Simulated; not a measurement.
All-electron atom: Ni4+ in [Ar] 3d4 4f2 (not the ground configuration). Method: Dirac Kohn-Sham, BLYP, spin-unpolarised, spherical densities, finite nucleus; open shells fill j = l - 1/2 first; Fermi nuclear charge, rms radius 3.7757 fm; computed with a radial shooting solver on a logarithmic mesh with Libxc functionals.

Unscreened Slater integrals over Kohn-Sham orbitals (eV). Large and small components are both included. Empty in this configuration: 3d5/2.

\begin{tabular}{lr}
integral & value \\ \hline
F0(4f5/2,4f5/2) & 8.1334 \\
F2(4f5/2,4f5/2) & 4.3476 \\
F4(4f5/2,4f5/2) & 2.8514 \\
F0(4f5/2,3d3/2) & 10.378 \\
F2(4f5/2,3d3/2) & 1.5558 \\
G1(4f5/2,3d3/2) & 0.76091 \\
G3(4f5/2,3d3/2) & 0.43685 \\
F0(4f5/2,3p3/2) & 10.395 \\
F2(4f5/2,3p3/2) & 1.4732 \\
G2(4f5/2,3p3/2) & 0.42351 \\
G4(4f5/2,3p3/2) & 0.27435 \\
F0(4f5/2,3p1/2) & 10.396 \\
G2(4f5/2,3p1/2) & 0.40901 \\
F0(4f5/2,3d5/2) & 10.378 \\
F2(4f5/2,3d5/2) & 1.5638 \\
F4(4f5/2,3d5/2) & 0.58926 \\
G1(4f5/2,3d5/2) & 0.76738 \\
G3(4f5/2,3d5/2) & 0.44063 \\
G5(4f5/2,3d5/2) & 0.30194 \\
F0(3d3/2,3d3/2) & 32.705 \\
F2(3d3/2,3d3/2) & 15.838 \\
F0(3d3/2,3p3/2) & 32.922 \\
F2(3d3/2,3p3/2) & 15.967 \\
G1(3d3/2,3p3/2) & 19.316 \\
G3(3d3/2,3p3/2) & 12.022 \\
F0(3d3/2,3p1/2) & 33.106 \\
G1(3d3/2,3p1/2) & 19.507 \\
F0(3d3/2,3d5/2) & 32.650 \\
F2(3d3/2,3d5/2) & 15.815 \\
G2(3d3/2,3d5/2) & 15.797 \\
G4(3d3/2,3d5/2) & 9.9787 \\
F0(3p3/2,3p3/2) & 33.451 \\
F2(3p3/2,3p3/2) & 16.853 \\
F0(3p3/2,3p1/2) & 33.633 \\
G2(3p3/2,3p1/2) & 16.924 \\
F0(3p3/2,3d5/2) & 32.869 \\
F2(3p3/2,3d5/2) & 15.952 \\
G1(3p3/2,3d5/2) & 19.316 \\
G3(3p3/2,3d5/2) & 12.021 \\
F0(3p1/2,3p1/2) & 33.819 \\
F0(3p1/2,3d5/2) & 33.051 \\
G3(3p1/2,3d5/2) & 12.109 \\
F0(3d5/2,3d5/2) & 32.595 \\
F2(3d5/2,3d5/2) & 15.794 \\
F4(3d5/2,3d5/2) & 9.9768 \\
\end{tabular}

Cost: the run behind this took 0.09 s (wall time) on one thread (processor not recorded).
